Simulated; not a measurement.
All-electron atom: Es16+ in [Hg] 5f3. All-electron calculation, non-relativistic Kohn-Sham, LDA (Slater exchange, Perdew-Wang correlation), spin-unpolarised, spherical densities, point nucleus; relativity is left out, which matters for an element this heavy. Program: a radial shooting solver on a logarithmic mesh with Libxc functionals.

Radial electron density D(r) = 4 pi r^2 rho(r):

r (bohr),D(r) (e/bohr)
0.001816,20.30
0.002097,25.61
0.002403,31.64
0.002775,39.21
0.003179,47.53
0.003672,57.54
0.00424,68.63
0.004858,79.82
0.00561,91.94
0.006479,103.6
0.007423,113.5
0.008573,121.8
0.009901,127.1
0.01134,129.0
0.0131,127.8
0.01513,124.5
0.01733,121.2
0.02002,120.3
0.02312,124.4
0.02649,134.2
0.03059,149.9
0.03533,167.5
0.04047,181.0
0.04674,187.0
0.05355,183.1
0.06185,172.6
0.07142,163.4
0.08183,162.9
0.0945,172.1
0.1091,182.7
0.125,182.3
0.1444,165.6
0.1668,141.1
0.1911,126.6
0.2207,129.0
0.2548,139.3
0.292,137.8
0.3372,114.8
0.3894,80.75
0.4461,56.35
0.5152,47.07
0.595,47.16
0.6817,44.68
0.7873,35.27
0.902,23.71
1.042,13.64
1.203,7.310
1.378,3.813
1.592,1.652
1.838,0.5505
2.106,0.1411
2.432,0.02211
2.809,0.002126
3.218,0.0001397

D(r) has 5 maxima, at r = 0.0115, 0.0471, 0.116, 0.270, 0.600 bohr, and minima at 0.0194, 0.0768, 0.200, 0.541 bohr, inside which lie 1.91, 11.40, 31.08, 62.76 electrons.

Cost: the calculation behind this took 0.12 s of wall time on one thread (processor not recorded).
